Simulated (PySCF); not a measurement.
Isomers of C4H7NO2, one GFN2-xTB conformer each. Single-point energies are computed at PBE0/pcSseg-1 (PySCF, gas phase, no added dispersion term), electronic only.

Question: Rank them by PBE0/pcSseg-1 energy, lowest first (kcal/mol).
A. `[N:1]#[C:2][CH2:3][O:4][CH2:5][CH2:6][OH:7]` with C2–C3–O4–C5 -67°, C3–O4–C5–C6 180°, O4–C5–C6–O7 65°, C5–C6–O7–H -56°
B. `[H]/[N:3]=[C:2](\[CH3:1])[CH2:4][O:5][CH:6]=[O:7]` with C1–C2–C4–O5 166°, C2–C4–O5–C6 -70°, C4–O5–C6–O7 -5°
C. `[CH2:1]=[CH:2][O:3][CH2:4][C:5]([NH2:6])=[O:7]` with C1–C2–O3–C4 0°, C2–O3–C4–C5 180°, O3–C4–C5–N6 0°, C4–C5–N6–H 180° and 0°
D. `[CH3:1]/[CH:2]=[N:3]\[CH2:4][O:5][CH:6]=[O:7]` with C2–N3–C4–O5 4°, N3–C4–O5–C6 116°, C4–O5–C6–O7 1°

Answer: B (0.0), C (0.0), D (7.1), A (22.3).

As drawn, the lowest has a C=O bond, a C=N bond and an N–H bond, which the highest lacks; the highest has a C≡N group and an O–H bond, which the lowest lacks. Neighbours under 2.5 kcal/mol apart ([H]/N=C(\C)COC=O and C=COCC(N)=O) can change places with a better method, another conformer or zero-point energy. GFN2-xTB itself gives, in the same order: 2.8, 3.8, 0.0, 23.8. GFN2-xTB puts C/C=N\COC=O lowest instead; measured from each level's own lowest isomer, the values differ by up to 7.1 kcal/mol (C/C=N\COC=O: 0.0 against 7.1).

Q: Which frontier levels, dipoles and rotational constants go with these structures?

A: 
| SMILES | HOMO (eV, PBE0/pcSseg-1) | LUMO (eV) | dipole (D) | A, B, C (MHz) |
| --- | --- | --- | --- | --- |
| [H]/N=C(\C)COC=O | -7.56 | -0.02 | 2.98 | 4846, 1857, 1805 |
| C=COCC(N)=O | -7.19 | 0.61 | 3.24 | 7397, 1418, 1199 |
| C/C=N\COC=O | -7.39 | -0.13 | 2.82 | 5129, 1688, 1460 |
| N#CCOCCO | -8.04 | -0.05 | 2.11 | 8187, 1203, 1099 |

Time and hardware: 4 timed runs behind this (PBE0/pcSseg-1 NMR shielding; inputs of 14 atoms) needed 29 to 46 s of wall time each, on one thread of Arm Neoverse N1 or Intel Xeon at 2.5 GHz. The hosts were shared with other jobs.
